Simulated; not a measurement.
Consider the ligand exchange at the Si–N bond: `C/C(Cl)=N\[SiH3]` + `[OH][Al]([SH])[SH]` → `[SiH3][O][Al]([SH])[SH]` + `CC(=N)Cl`.

Isolated molecules relaxed with PBE0-D4/def2-TZVP; ΔE leaves out vibrations. CBS: MP2 limit from def2 TZ/QZ plus the TZ coupled-cluster correction, frozen cores. DFT in def2-TZVPP. Each species was taken in one conformer, which may not be the lowest.

```json
{"level": "LDA (SPW92)", "ΔE (kJ/mol)": "-64.4"}
{"level": "BHLYP-D4", "ΔE (kJ/mol)": "-84.2"}
{"level": "HF/def2-TZVPP", "ΔE (kJ/mol)": "-95.6"}
{"level": "HF/CBS(def2)", "ΔE (kJ/mol)": "-96.3"}
```

Question: What does CCSD(T)/CBS give? (Best estimate.)

Answer: Computed: -79.5 kJ/mol. The listed levels differ from it by 15.1, -4.7, -16.1, -16.8 kJ/mol.

Largest T1 diagnostic among the species: 0.012.

At CCSD(T), def2-SVP lies −10.8 kJ/mol from the extrapolated value and def2-TZVPP −2.6 kJ/mol. Leaving LDA and LC-ωPBE aside and taking each functional with its dispersion term where it has one, the values, not all of them listed here, spread over 18.8 kJ/mol, from BHLYP-D4 to revPBE-D4. LDA lies +4.9 kJ/mol from PBE without D4. In def2-TZVPP, CCSD(T) changes the Hartree–Fock value by +13.5 kJ/mol (the triples alone add +2.9 kJ/mol) and MP2 changes it by +17.3 kJ/mol.

CCSD(T)/CBS has its own doubt, a few kJ/mol and more with outer-core shells, so smaller differences from it don't rank the levels.

Wall times of runs on species here (7 to 11 atoms): revPBE-D4/def2-TZVPP single point (4 runs), 1.9 to 2.5 s each; CCSD(T)/def2-SVP single point (4 runs), 2.1 to 4.6 s each; BHLYP-D4/def2-TZVPP single point (4 runs), 2.5 to 4.4 s each; PBE0-D4/def2-TZVP vibrational analysis (4 runs), 75 s to 2.7 min each. They ran on 2 to 4 threads of Arm Neoverse V2 (where recorded). Some hosts were shared, and the program was a development build.
